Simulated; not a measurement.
A set of 12 reactions (redistribution), with CCSD(T)/CBS values in kJ/mol:

| reaction | ΔE |
| --- | --- |
| `C[CH2][Sn][F]` + `C[CH2][Mg][NH2]` → `C[CH2][Sn][CH2]C` + `[NH2][Mg][F]` | -70.4 |
| `C[CH2][Sn][F]` + `[SiH3][O][Al]([Cl])[Br]` → `[F][Sn][O][SiH3]` + `C[CH2][Al]([Cl])[Br]` | 21.6 |
| `CCOB(C)Cl` + `C[SiH](F)[SiH2]O` → `CB(Cl)[SiH2]O` + `CCO[SiH](C)F` | 37.0 |
| `C#C[O][GeH2][SiH3]` + `COB(O)Cl` → `OB(Cl)O[SiH3]` + `C#C[O][GeH2][CH3]` | -169.3 |
| `F[SiH2]O[SiH2]Cl` + `[SiH3][BH][GeH2][Cl]` → `F[SiH2]B[SiH3]` + `Cl[SiH2][O][GeH2][Cl]` | 95.6 |
| `CS[SiH]` + `CO[Si](O)(O)O[SiH3]` → `CS[Si]O[SiH3]` + `CO[SiH](O)O` | 8.2 |
| `[BH2][AlH][O]C` + `BO[SiH2]C` → `B[O][AlH][BH2]` + `CO[SiH2]C` | -7.5 |
| `[NH2][SnH]([OH])[Cl]` + `[OH][Y]([F])[F]` → `[OH][SnH]([OH])[Cl]` + `[NH2][Y]([F])[F]` | 53.7 |
| `C[O][Sn]([F])([F])[O]C` + `[SiH3]C#[C][GeH3]` → `C[O][Sn]([F])([F])[GeH3]` + `COC#C[SiH3]` | 39.6 |
| `C[BH][AlH][AlH2]` + `O[Si](F)(F)CCl` → `C[BH][AlH][F]` + `O[Si](F)([AlH2])CCl` | -33.5 |
| `[SeH][SiH2][SeH]` + `[CH3][AlH][OH]` → `[OH][AlH][SiH2][SeH]` + `C[SeH]` | 110.2 |
| `F[SiH2]O[SiH2]Cl` + `SS[SiH2]Cl` → `F[SiH2]SS` + `Cl[SiH2]O[SiH2]Cl` | 9.1 |

Calculated with an electronic-structure code (gas phase, PBE0-D4/def2-TZVP geometries, no zero-point term in ΔE). CBS: MP2 limit from def2 TZ/QZ plus the TZ coupled-cluster correction, frozen cores. This one scheme is used for every species. DFT in def2-TZVPP. B3LYP here is the variant with VWN-RPA as its local correlation; programs differ in this. def2 core potentials past Kr. For Br, Ge, Mg, Se, Sn, Y outer-core shells are correlated without core-valence functions, which leaves a few kJ/mol of doubt a bond. Scalar relativity is left out up to krypton. One conformer a species, not always the lowest. Close contacts that the SMILES don't draw, and that count in the energies: Cl···Al 2.57 Å in `O[Si](F)([AlH2])CCl`.

Task: Give the mean, mean absolute and largest difference (level minus CCSD(T)/CBS, kJ/mol) for: PBE-D4, B3LYP-D4, ωB97M-V, PBE, r2SCAN, B3LYP, HF/def2-TZVPP, SCS-MP2/def2-TZVPP, CCSD/def2-TZVPP, HF/def2-QZVPP, MP2/def2-QZVPP, SCS-MP2/def2-QZVPP, HF/CBS(def2), CCSD/CBS(def2). (Estimate.)

Result: the program gave:
```tsv
level	mean	mean absolute	largest
PBE-D4	-3.3	12.5	-38.5
B3LYP-D4	-2.2	5.8	-27.4
ωB97M-V	-1.9	4.6	-18.7
PBE	-2.7	12.8	-39.6
r2SCAN	-1.0	5.7	-24.8
B3LYP	-1.3	6.7	-29.3
HF/def2-TZVPP	2.7	7.8	26.8
SCS-MP2/def2-TZVPP	-0.9	3.2	-8.6
CCSD/def2-TZVPP	0.6	3.2	10.5
HF/def2-QZVPP	2.6	7.7	26.2
MP2/def2-QZVPP	-1.7	4.3	-11.8
SCS-MP2/def2-QZVPP	-1.0	3.4	-10.3
HF/CBS(def2)	2.6	7.7	26.1
CCSD/CBS(def2)	0.6	1.8	4.2
```

The largest T1 diagnostic in the set is 0.016, for `[F][Sn][O][SiH3]` (customary mark 0.02).

CCSD(T)/CBS is a level of theory with its own doubt, and the functionals carry their triple-zeta basis error, so these figures describe this set and don't rank the functionals.

Wall times of runs on species here (5 to 15 atoms): PBE-D4/def2-TZVPP single point (46 runs), 0.8 to 13 s each on 2 to 4 threads, plus one NVIDIA H100 GPU for 6 of the runs; B97M-V/def2-TZVPP single point (39 runs), 2.1 to 22 s each on 2 to 4 threads, plus one NVIDIA H100 GPU for 3 of the runs; CCSD(T)/def2-QZVPP single point (3 runs), 4.6 to 25 s each on one NVIDIA H100 GPU, with 2 threads; PBE0-D4/def2-TZVP vibrational analysis (37 runs), 15 s to 11 min each on 2 to 4 threads, plus one NVIDIA H100 GPU for 2 of the runs. They ran on various AMD EPYC, Arm Neoverse and Intel Xeon processors (where recorded). Some hosts and some GPUs were shared, so the times are rough. The program was a development build.
